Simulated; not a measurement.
Results of a calculation; reference values are marked as such.
Question: The table gives one normalised radial function P(r) = r R(r) of No47+ in [Kr] 4d10 4f9 (r in bohr). Level of theory: non-relativistic Kohn-Sham, LDA (Slater exchange, Perdew-Wang correlation), spin-unpolarised, spherical densities, point nucleus; relativity is left out, which matters for an element this heavy (a radial shooting solver on a logarithmic mesh with Libxc functionals).

| r | P |
|---|---|
| 0.001637 | 0.0253 |
| 0.002081 | 0.0400 |
| 0.002645 | 0.0629 |
| 0.003389 | 0.0993 |
| 0.004309 | 0.1531 |
| 0.005477 | 0.2328 |
| 0.006963 | 0.3482 |
| 0.008852 | 0.5094 |
| 0.01125 | 0.7247 |
| 0.01431 | 0.9933 |
| 0.01819 | 1.2959 |
| 0.02312 | 1.5803 |
| 0.02939 | 1.7498 |
| 0.03736 | 1.6653 |
| 0.0475 | 1.1831 |
| 0.06038 | 0.2408 |
| 0.07676 | -1.0287 |
| 0.09758 | -2.2452 |
| 0.124 | -2.9108 |
| 0.159 | -2.7138 |
| 0.2021 | -1.8657 |
| 0.2569 | -0.9224 |
| 0.3266 | -0.3108 |
| 0.4151 | -0.0661 |
| 0.5278 | -0.0079 |
| 0.6709 | -0.0005 |
| 0.8529 | 0.0000 |

Which n and l does it have? It may be an empty orbital.

Answer: n = 3, l = 1: the number of nodes gives n - l - 1 = 1, the rise at small r (about r^(l+1)) gives l, and the extent must fit the shell. The curve is that of 3p. 3p: eigenvalue -7344.5 eV, 1 radial node at r = 0.0634 bohr, <r> = 0.143 bohr, 90 % of the charge inside 0.213 bohr.

The run behind this took 0.08 s (wall time) on one thread (processor not recorded).
